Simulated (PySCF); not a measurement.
## A small calculation by hand: entropy of an ideal gas

Ga(H)2(F)(SH2) (FGaH4S), SMILES S.[F][GaH2] (of its parts, which are bonded in the computed structure), neutral, multiplicity 1.

The structure is a stationary point at PBE-D3(BJ)/def2-SVP.

PBE-D3(BJ)/def2-SVP (PySCF 2.14.0) gives the harmonic wavenumbers 131, 164, 207, 316, 420, 472, 519, 612, 643, 718, 1152, 1926, 1944, 2480, 2627 cm⁻¹ and the rotational temperatures 0.4116, 0.1364, 0.1079 K. The molar mass is 124.81 g/mol, the symmetry number 1, the spin multiplicity 1.

Question: Work out the entropy at 298.15 K and 1 atm in the rigid-rotor, harmonic-oscillator model.

Answer: 
Translation (Sackur–Tetrode at 1 atm): S = R[1.5 ln M + 2.5 ln T − 1.16487] = 168.9 J/(mol K).
Rotation: q = (√π/σ) T^1.5/√(θA θB θC) = 117000, S = R[ln q + 3/2] = 109.5 J/(mol K).
Vibration: with u = 1.4388 ν/T, each mode gives R[u/(e^u − 1) − ln(1 − e^−u)]:
| ν (cm⁻¹) | modes | u | S (J/(mol K)) |
|---|---|---|---|
| 131 | 1 | 0.63 | 12.26 |
| 164 | 1 | 0.79 | 10.47 |
| 207 | 1 | 1.00 | 8.66 |
| 316 | 1 | 1.52 | 5.57 |
| 420 | 1 | 2.03 | 3.73 |
| 472 | 1 | 2.28 | 3.06 |
| 519 | 1 | 2.50 | 2.56 |
| 612 | 1 | 2.95 | 1.80 |
| 643 | 1 | 3.10 | 1.60 |
| 718 | 1 | 3.46 | 1.19 |
| 1152 | 1 | 5.56 | 0.21 |
| 1926 | 1 | 9.29 | 0.01 |
| 1944 | 1 | 9.38 | 0.01 |
The stiffer modes add less than 0.005 each. Sum 51.1 J/(mol K).
Spin: R ln 1 = 0.0 J/(mol K).
Total 329.6 J/(mol K); the program's own thermochemistry gives 329.6. Translation makes up 51 % and vibration 16 %. Anharmonicity, hindered rotation and orbital degeneracy are left out.
